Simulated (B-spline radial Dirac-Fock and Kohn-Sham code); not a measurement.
**Magnetic form factor of the 5d shell of Th¹⁴⁺**

System: thorium as Th¹⁴⁺ in the configuration [Xe] 4f14 5d8.

The computed values come from a radial B-spline solver: relativistic Hartree-Fock (Dirac-Fock) wave functions, averaged over the configuration. ⟨j_K⟩ is the integral of the 5d radial density with the spherical Bessel function j_K(4πsr), s = sin θ/λ.

```
s (Å⁻¹)     ⟨j0⟩     ⟨j2⟩    ⟨j4⟩
      0   1.0000   0.0000  0.0000
   0.04   0.9899   0.0040  0.0000
   0.05   0.9843   0.0063  0.0000
   0.06   0.9774   0.0090  0.0000
   0.08   0.9602   0.0158  0.0001
   0.11   0.9259   0.0292  0.0003
   0.14   0.8823   0.0460  0.0008
   0.17   0.8307   0.0654  0.0017
   0.22   0.7308   0.1016  0.0044
   0.29   0.5736   0.1538  0.0118
   0.37   0.3919   0.2044  0.0264
   0.48   0.1796   0.2406  0.0558
   0.61   0.0228   0.2260  0.0950
   0.79  -0.0383   0.1408  0.1297
   1.01   0.0016   0.0367  0.1183
    1.3   0.0448  -0.0108  0.0557
```

Radial moments of the shell: ⟨r²⟩ = 0.8590, ⟨r⁴⟩ = 1.059, ⟨r⁶⟩ = 1.744 in powers of bohr.
